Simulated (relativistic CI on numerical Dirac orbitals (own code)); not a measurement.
Method of calculation: Dirac-Coulomb-Breit CI, separate exchange-only KLI orbitals for each configuration, a model potential for QED, unscaled Slater integrals (own radial code, finite nucleus).

The strongest absorption lines from the ground level of an ion, among the configurations computed and to levels below about 510 eV (vacuum wavelength in Å, gf): 41.681 (6.9), 42.091 (2.7), 44.184 (2.5), 59.179 (3.7), 60.500 (5), 67.841 (2), 69.727 (3.6), 71.378 (2.3).

**Question.** Which ion is it?
A. Bk XXIX
B. Mt XLI
C. Lr XXXV
D. Sg XXXVIII

**Answer.** C. Lr XXXV has 69 electrons and the ground level 5s²5p⁶5d ²D3/2; the strongest line goes to 5s²5p⁵5d² ²D°3/2. The pattern of lines fixes the number of electrons, and along that sequence the line energies rise steadily with the charge (about as its square where n changes within one kind of shell, about linearly where n is kept but much faster in heavy ions where fine structure, which grows about as Z⁴, sets the gap, and irregularly where shells cross), which fixes Z. Configurations outside the model, such as inner-shell arrays, can give stronger lines. At this charge energies of transitions that change n are usually good to better than 1 %, and those within a shell (Δn = 0) to a few per cent.

LS names give the leading component of a level, which can be under half, so a name can repeat, a term be missing and a line seem to break the LS rules.

Timing: the run behind this took 1.7 s (wall time) on one thread of Arm Neoverse V2. The host was shared, so the time is rough.
